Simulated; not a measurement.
Basis sets compared for trans-[Co(NH3)2(acac)2]+ (C₁₀H₂₀CoN₂O₄⁺). Charge 1, multiplicity 1. Geometry r2SCAN-D4/def2-SVP. The program on 2 threads of AMD EPYC 7R13 on a shared host and a share (18 GiB) of an NVIDIA H100 80GB HBM3; times are rough, and most runs start from earlier orbitals.

```
atom    x (Å)    y (Å)    z (Å)
 Co1   0.0003  -0.0007   0.0003
  N2  -0.5186   1.6057  -0.9694
  H3  -0.5529   1.4515  -1.9819
  H4   0.1515   2.3586  -0.7894
  H5  -1.4469   1.9140  -0.6670
  N6   0.5184  -1.6074   0.9701
  H7   0.5600  -1.4513   1.9819
  H8   1.4432  -1.9212   0.6627
  H9  -0.1568  -2.3569   0.7955
 O10  -1.4147   0.2702   1.2146
 C11  -1.2871   0.7320   2.4023
 C12  -2.5480   0.7327   3.2152
 C13  -0.0864   1.2235   2.9473
 C14   1.0978   1.3798   2.2034
 C15   2.2945   2.0509   2.8100
 O16   1.2549   0.9960   0.9916
 H17  -2.3987   1.1503   4.2185
 H18  -3.3220   1.3122   2.6868
 H19  -2.9317  -0.2973   3.2963
 H20  -0.0996   1.5878   3.9753
 H21   2.1150   2.3718   3.8435
 H22   2.5724   2.9234   2.1973
 H23   3.1546   1.3628   2.7797
 O24   1.4154  -0.2720  -1.2136
 C25   1.2872  -0.7311  -2.4025
 C26   2.5487  -0.7344  -3.2142
 C27   0.0856  -1.2192  -2.9486
 C28  -1.0975  -1.3793  -2.2036
 C29  -2.2950  -2.0476  -2.8117
 O30  -1.2540  -0.9976  -0.9910
 H31   2.3930  -1.1242  -4.2276
 H32   2.9532   0.2890  -3.2675
 H33   3.3098  -1.3435  -2.7006
 H34   0.0982  -1.5810  -3.9776
 H35  -2.1186  -2.3596  -3.8484
 H36  -3.1567  -1.3619  -2.7721
 H37  -2.5684  -2.9262  -2.2055
```

Single mean-field runs in def2-TZVP are fitted with def2-universal-jkfit. The restricted singlet is unstable towards broken spin symmetry in Hartree–Fock (as tested in another run); at PBE-D4/def2-SVP, PBE-D4/def2-TZVP, PBE0-D4/def2-SVP, PBE0-D4/def2-TZVP this wasn't settled.

```tsv
level	functions	energy (Eh)	HOMO (eV)	LUMO (eV)	wall time
PBE-D4/def2-SVP	355	-2184.3464	-8.31	-6.26	3.7 s
PBE0-D4/def2-SVP	355	-2184.3640	-9.97	-5.04	3.6 s
```

**Question.** Estimate the rows for PBE-D4/def2-TZVP (with forces), PBE0-D4/def2-TZVP.

**Answer.** 
| level | functions | energy (Eh) | HOMO (eV) | LUMO (eV) | wall time |
| --- | --- | --- | --- | --- | --- |
| PBE-D4/def2-TZVP (with forces) | 661 | -2185.4317 | -8.40 | -6.37 | 7 s |
| PBE0-D4/def2-TZVP | 661 | -2185.4345 | -9.99 | -5.04 | 5.5 s |
